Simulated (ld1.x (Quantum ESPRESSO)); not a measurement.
## protactinium: ultrasoft pseudisation with LDA (PZ), scalar-relativistic reference atom.

```
Element                 : protactinium
Generator               : ld1.x (Quantum ESPRESSO) 7.5
Type                    : ultrasoft
Functional              : LDA (PZ)
Relativity              : scalar-relativistic
Frozen core             : [Xe] 4f14 5d10
Valence charge          : 13
Reference configuration : 5f2 6s2 6p6 6d1 7s1 7p1
Partial waves           : 6s (bound): rcut 1.90, rcutus 2.32 bohr; 7s (bound): rcut 1.90, rcutus 2.32 bohr; 6p (bound): rcut 2.40, rcutus 2.90 bohr; 7p (bound): rcut 2.40, rcutus 2.90 bohr; 6d (bound): rcut 3.85, rcutus 4.55 bohr; 6d channel at 2.7 Ry: rcut 3.85, rcutus 4.55 bohr; 5f (bound): rcut 1.90, rcutus 2.20 bohr; 5f channel at 0.45 Ry: rcut 1.90, rcutus 2.20 bohr
Local potential         : all-electron potential smoothed inside 3.55 bohr (lloc = -1)
Core correction         : Bessel-smoothed model core inside 1.00 bohr
Augmentation charge     : PSQ, inside the norm-conserving radii
```

All-electron outer shells of the reference configuration (LDA (PZ), scalar-relativistic, ld1.x):

```json
{"shell": "5p", "level (eV)": "-198.22", "outermost node (bohr)": "0.41", "outermost maximum (bohr)": "0.71"}
{"shell": "5d", "level (eV)": "-94.48", "outermost node (bohr)": "0.43", "outermost maximum (bohr)": "0.82"}
{"shell": "6s", "level (eV)": "-47.26", "outermost node (bohr)": "0.80", "outermost maximum (bohr)": "1.39"}
{"shell": "6p", "level (eV)": "-23.86", "outermost node (bohr)": "0.91", "outermost maximum (bohr)": "1.65"}
{"shell": "7s", "level (eV)": "-5.17", "outermost node (bohr)": "1.79", "outermost maximum (bohr)": "3.45"}
{"shell": "5f", "level (eV)": "-3.81", "outermost node (bohr)": "0.45", "outermost maximum (bohr)": "1.11"}
{"shell": "6d", "level (eV)": "-3.56", "outermost node (bohr)": "1.10", "outermost maximum (bohr)": "2.43"}
{"shell": "7p", "level (eV)": "-1.88", "outermost node (bohr)": "2.25", "outermost maximum (bohr)": "4.90"}
```

Question: Estimate the cutoffs (Ry, on a coarse ladder) from which the occupation-weighted sum of valence levels, in a spherical-Bessel basis at the reference potential, stays within 10 and 1 mRy of its value at 400 Ry.

Answer: 25 Ry and 40 Ry.

Question: What does a ghost test show?

Answer: No extra level below or beside the all-electron valence levels (s, p, d, f tested).

Question: Is the overlap operator S = 1 + Σ q|β⟩⟨β| positive definite (Bessel basis up to 400 Ry)?

Answer: Yes: its lowest eigenvalue is 0.11 (p channel).

Question: Which valence shell sets the plane-wave cutoff?

Answer: 5f: its level needs 30 Ry to come within 1 mRy, against 15 Ry for 7s.

Its largest configuration-test error is -67 meV (5f2 6s2 6p6 6d1 7s0 7p0). Test run stopped at test 5 of 9 (negative rho).

Run time: the run behind this took 3 s of wall time on one thread (processor not recorded).
